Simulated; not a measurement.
Reactions of ClGeH, SMILES `[Cl][GeH]`.

Isolated molecules relaxed with PBE0-D4/def2-TZVP; ΔE leaves out vibrations. CCSD(T)/CBS is the MP2 limit (def2-TZVPP, def2-QZVPP) plus CCSD(T) − MP2 in def2-TZVPP, frozen cores. This one scheme is used for every species. DFT in def2-TZVPP. B3LYP here is the variant with VWN-RPA as its local correlation; programs differ in this. def2 core potentials past Kr. For Ga, Ge, W outer-core shells are correlated without core-valence functions, which leaves a few kJ/mol of doubt a bond. Scalar relativity is left out up to krypton. Each species was taken in one conformer, which may not be the lowest.

```
                                                                                   reaction  B3LYP-D4 (kJ/mol)  CCSD(T)/def2-SVP (kJ/mol)  CCSD(T)/CBS(def2) (kJ/mol)
                               `[Cl][GeH]` + `CC(C)(C)OC=O` → `CC(C)(C)[O][Ge][Cl]` + `C=O`                -73                        -61                         -76
`[Cl][GeH]` + `[O]=[W]([OH])([F])([Cl])[Cl]` → `[OH][GeH]` + `[O]=[W]([F])([Cl])([Cl])[Cl]`                 32                         29                          27
                                         `[Cl][GeH]` + `C=C(F)Cl` → `[Cl][Ge][Cl]` + `C=CF`               -205                       -190                        -204
                                                    `[Cl][GeH]` + CH₃OH → `C[O][GeH]` + HCl                 32                         20                          30
                                                    `[Cl][GeH]` + CH₃SH → `C[S][GeH]` + HCl                  0                         -4                          -5
                           `[Cl][GeH]` + `CS[Si](F)(F)F` → `[CH3][Ge][Cl]` + `F[Si](F)(F)S`                -52                        -50                         -59
  `[Cl][GeH]` + `C[CH](C)[Ga]([Cl])[O][SiH3]` → `C[CH](C)[GeH]` + `[SiH3][O][Ga]([Cl])[Cl]`                 41                         15                          31
                      `[Cl][GeH]` + `C[O][Zn][O][SiH3]` → `[SiH3][O][Ge][Cl]` + `C[O][ZnH]`                -88                        -67                         -74
                                         `[Cl][GeH]` + `BC[SiH3]` → `[GeH2]` + `BC[SiH2]Cl`                 36                         29                          28
                                  `[Cl][GeH]` + `CN(C)[Si]F` → `C[N](C)[Ge][Cl]` + `F[SiH]`                 47                         39                          40
```

Largest T1 diagnostic: 0.021, for `[O]=[W]([OH])([F])([Cl])[Cl]`.

Wall times of runs on species here (2 to 17 atoms): PBE0-D4/def2-TZVPP single point (30 runs), 0.2 to 12 s each on 2 to 4 threads, plus one NVIDIA H100 GPU for 4 of the runs; B3LYP-D4/def2-TZVPP single point (30 runs), 0.25 to 16 s each on 2 to 4 threads, plus one NVIDIA H100 GPU for 4 of the runs; MP2/def2-QZVPP single point (19 runs), 5.5 to 67 s each on 2 to 4 threads, plus one NVIDIA H100 GPU for 3 of the runs; PBE0-D4/def2-TZVP vibrational analysis (28 runs), 1.5 s to 8.3 min each on 2 to 4 threads, plus one NVIDIA H100 GPU for 2 of the runs. They ran on various AMD EPYC, Arm Neoverse and Intel Xeon processors (where recorded). Some hosts and some GPUs were shared, so the times are rough. The program was a development build.
